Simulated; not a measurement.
Reaction (substitution at a C–B bond): `BCCBC` + `C#CN` → `C#CNC` + `BCCB`

Calculated with an electronic-structure code (gas phase, PBE0-D4/def2-TZVP geometries, no zero-point term in ΔE). CCSD(T)/CBS adds triple-zeta CCSD(T) − MP2 to the extrapolated MP2 energy (def2 sets, frozen cores). This one scheme is used for every species. DFT in def2-TZVPP. One conformer a species, not always the lowest.

CCSD(T)/CBS gives +64.4 kJ/mol.

Another level gave +78.9 kJ/mol. Which?
A. MP2/def2-TZVPP
B. r2SCANh/def2-TZVPP
C. CAM-B3LYP/def2-TZVPP
D. BHLYP-D4/def2-TZVPP

D. BHLYP-D4 78.9, r2SCANh 60.5, CAM-B3LYP 70.9, MP2/def2-TZVPP 54.2 kJ/mol.

Largest T1 diagnostic among the species: 0.012.

Leaving LDA and LC-ωPBE aside and taking each functional with its dispersion term where it has one, the values, not all of them listed here, spread over 28.8 kJ/mol, from PBE-D4 to BHLYP-D4. LDA lies −19.5 kJ/mol from PBE without D4. From PBE to PBE0 (25 % exact exchange), in def2-TZVPP and without D4, ΔE moves by +5.1 kJ/mol.

CCSD(T)/CBS has its own doubt, a few kJ/mol and more with outer-core shells, so smaller differences from it don't rank the levels.

Wall-clock times of runs on species here (6 to 15 atoms): PBE-D4/def2-TZVPP single point (4 runs), 0.6 to 3.6 s each; CCSD(T)/def2-TZVPP single point (4 runs), 3.3 s to 14 min each. They ran on 2 to 4 threads of Arm Neoverse V1 (where recorded). Some hosts were shared with other jobs. The program was a development build.
